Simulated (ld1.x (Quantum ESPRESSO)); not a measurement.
## Which change was made? (Fr, TM)

ld1.x (Quantum ESPRESSO) 7.5 input, shortened:

```
&input
   title='Fr', zed=87., rel=2, dft='WC', iswitch=3,
   config='[Rn] 6d0 7s0 7p1', rel_dist='average'
 /
 &inputp
   pseudotype=2, tm=.true., lloc=-1, rcloc=2.95,
   nlcc=.true.
 /
3
7S  1  0   0.00   0.00  3.45  3.45  0.0
7P  2  1   1.00   0.00  3.45  3.45  0.0
6D  3  2   0.00   0.00  4.20  4.20  0.0
 &test
   configts(1)='6d0 7s0 7p1'
 /
```

Open shells are filled in proportion to 2j + 1 (rel_dist='average').

Cutoffs, loose and tight: the cutoffs (Ry, on a coarse ladder) from which the occupation-weighted sum of valence levels, in a spherical-Bessel basis at the reference potential, stays within 10 and 1 mRy of its value at 400 Ry. They do not see the model core or the augmentation charge, which bear on the density cutoff. Test errors are all-electron minus pseudo excitation energies from the reference, over the configurations 6d0 7s1 7p0; 6d0 7s0.5 7p0; 6d1 7s0 7p0; 6d0.5 7s0.5 7p0; variants that change the core or the reference have their own tests.

The base gives: outcome: generated; cutoff, loose: 40 Ry; cutoff, tight: 45 Ry; bound ghosts: p3/2, s, p1/2; largest test error (meV): +26.

Question: After one change the result is: outcome: generated; cutoff, loose: 6 Ry; cutoff, tight: 10 Ry; bound ghosts: s, p3/2, p1/2; largest test error (meV): +7.0. Which change was it?
A. local potential the s channel
B. all radii but the core radius scaled by about 1.22 (s 4.22, p 4.22, d 5.14 bohr); local potential all-electron potential smoothed inside 3.62 bohr (lloc = -1)
C. core [Xe] 4f14 5d10, valence charge 9; reference 6s2 6p6 6d0 7s0 7p1; waves now 6s (bound): rc 2.45 bohr; 6p (bound): rc 3.70 bohr; 6d (bound): rc 4.20 bohr; local potential the d channel; core correction none

Answer: B. The others give: core [Xe] 4f14 5d10, valence charge 9; reference 6s2 6p6 6d0 7s0 7p1; waves now 6s (bound): rc 2.45 bohr; 6p (bound): rc 3.70 bohr; 6d (bound): rc 4.20 bohr; local potential the d channel; core correction none → outcome: generated; cutoff, loose: 21 Ry; cutoff, tight: 30 Ry; bound ghosts: none; largest test error (meV): +637 | local potential the s channel → outcome: generated; cutoff, loose: 35 Ry; cutoff, tight: 45 Ry; bound ghosts: p1/2, p3/2; largest test error (meV): +26.

Time and hardware: 4 timed runs behind this took 1.9 to 4.1 s of wall time each, on one thread (processor not recorded).
